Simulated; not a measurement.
C3H8OSi can be A, `OCC1C[SiH2]1`, or B, `C[Si]1(C)CO1`.

Gas-phase electronic energies from the program, PBE0-D4/def2-TZVP geometries. CCSD(T)/CBS adds triple-zeta CCSD(T) − MP2 to the extrapolated MP2 energy (def2 sets, frozen cores). Functionals use def2-TZVPP. B3LYP here is the variant with VWN-RPA as its local correlation; programs differ in this. One conformer a species, not always the lowest.

Which is lower in electronic energy at CCSD(T)/CBS, and by how much? (An estimate is asked.)

The program gave: B, by 169.0 kJ/mol.

Give E(B) − E(A) in kJ/mol with BLYP-D4, ωB97M-V, PBE0-D4, HF/def2-TZVPP, B3LYP, CCSD(T)/def2-SVP, PBE-D4. (An estimate is asked.)

The program gave: BLYP-D4 -174.8, ωB97M-V -172.0, PBE0-D4 -164.0, HF/def2-TZVPP -171.5, B3LYP -174.6, CCSD(T)/def2-SVP -129.0, PBE-D4 -165.0. None reverses the order clearly.

Does the order hold for the free energy at 298.15 K (harmonic terms from PBE0-D4)? (Best estimate.)

The program gave: Yes: G(B) − G(A) = -168.5 kJ/mol, for one conformer each.

Largest T1 diagnostic: 0.012.

From BLYP to BHLYP (50 % exact exchange), in def2-TZVPP and without D4, E(B) − E(A) moves by +3.8 kJ/mol. Leaving LDA and LC-ωPBE aside and taking each functional with its dispersion term where it has one, the values, not all of them listed here, spread over 14.1 kJ/mol, from B97M-V to PBE0-D4. LDA lies +14.6 kJ/mol from PBE without D4.

Wall-clock times of runs on species here (13 atoms): BLYP-D4/def2-TZVPP single point (2 runs), 2.4 to 3.6 s each; PBE0-D4/def2-TZVPP single point (2 runs), 3.4 to 5.5 s each; wB97M-V/def2-TZVPP single point (2 runs), 14 to 21 s each; CCSD(T)/def2-TZVPP single point (2 runs), 3.9 to 5.8 min each. They ran on 4 threads of Arm Neoverse N1 or Arm Neoverse V1. The hosts were shared with other jobs. The program was a development build.
